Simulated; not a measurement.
Ra3+, configuration [Hg] 6p4 7d1 (not the ground configuration). All-electron calculation, scalar-relativistic Kohn-Sham, r2SCAN, spin-polarised, spherical densities, finite nucleus; open shells are filled with parallel spins first (spin-orbit coupling, left out, can overturn this in heavy ions); meta-GGA in the generalised Kohn-Sham scheme; Fermi nuclear charge, rms radius 5.7211 fm. Program: a radial shooting solver on a logarithmic mesh with Libxc functionals.

Local quantities along the radius. ELF = 1/(1 + alpha^2) is the electron localisation function; alpha = (tau - tau_W)/tau_unif compares the Pauli kinetic energy density with that of the uniform gas (summed over spins). tau is taken from the large components.

```
   r/bohr * ELF (the largest magnitude, 1, reaches the edge; | marks zero)
0.0006707 |                                                      *
 0.000931 |                                                      *
 0.001292 |                                                      *
 0.001794 |                                                      *
 0.002491 |                                                      *
 0.003458 |                                                      *
   0.0048 |                                                      *
 0.006663 |                                                     *
 0.009249 |                                                  *
  0.01274 |                                      *
  0.01768 |                    *
  0.02455 |                    *
  0.03407 |                                   *
   0.0473 |                                       *
  0.06566 |                         *
  0.09115 |                     *
   0.1265 |                                     *
   0.1757 |                          *
   0.2419 |                   *
   0.3358 |                                      *
   0.4662 |                         *
   0.6471 |                     *
   0.8983 |                                   *
    1.247 |                    *
    1.731 |                              *
    2.403 |                                     *
    3.336 |*
    4.594 | *
    6.378 |     *
    8.853 |*
    12.29 *
```

On this mesh the ELF has minima near r = 0.021, 0.077, 0.21, 0.55, 1.2, 3.9 bohr, which separate the shells, and maxima near 0.040 (0.73), 0.13 (0.70), 0.34 (0.72), 0.90 (0.66), 2.0 (0.69), 5.4 (0.12).

Run time: the calculation behind this took 0.32 s on one thread of Arm Neoverse V2. The host was shared with other jobs, which can slow a run.
